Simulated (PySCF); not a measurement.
[Ti(F)3(N(CH3)2)], neutral singlet in the gas phase. 

Z-matrix (Å, degrees):
```
N
C 1 1.4493
H 2 1.1087 1 110.48
H 2 1.1154 3 108.17 1 -122.57
H 2 1.1155 3 107.63 4 -115.96
C 1 1.4494 2 115.90 3 177.88
H 6 1.1087 1 110.49 2 -177.81
H 6 1.1154 7 108.17 1 122.58
H 6 1.1155 7 107.60 8 115.96
Ti 1 1.8658 2 122.05 3 -7.47
F 10 1.7635 1 107.36 2 29.77
F 10 1.7637 11 115.78 3 -140.67
F 10 1.7705 11 108.92 3 96.41
```
Charge 0, multiplicity 1.

All levels are single points at this geometry (PBE-D3(BJ)/def2-SVP); Pople sets use spherical d functions. Orbital energies aren't observables, and empty levels follow the basis.

PBE/6-31G* (LANL2DZ on Ti) in PySCF gives HOMO (eV) = -5.86.

Problem. Estimate the HOMO (eV) from each of these levels: B3LYP-D3(BJ)/def2-TZVP in PySCF; TPSSh-D3(BJ)/def2-TZVP in PySCF; B3LYP/3-21G in PySCF; B3LYP/6-311+G** (LANL2DZ on Ti) in PySCF; M06-2X/6-31G* (LANL2DZ on Ti) in PySCF; SVWN5/6-31G* (LANL2DZ on Ti) in PySCF; HF/3-21G in PySCF; HF/6-31G* (LANL2DZ on Ti) in PySCF.

Solution. 
| level | HOMO (eV) |
|---|---|
| B3LYP-D3(BJ)/def2-TZVP in PySCF | -7.21 |
| TPSSh-D3(BJ)/def2-TZVP in PySCF | -6.67 |
| B3LYP/3-21G in PySCF | -6.59 |
| B3LYP/6-311+G** (LANL2DZ on Ti) in PySCF | -7.39 |
| M06-2X/6-31G* (LANL2DZ on Ti) in PySCF | -8.65 |
| SVWN5/6-31G* (LANL2DZ on Ti) in PySCF | -5.99 |
| HF/3-21G in PySCF | -10.29 |
| HF/6-31G* (LANL2DZ on Ti) in PySCF | -10.54 |
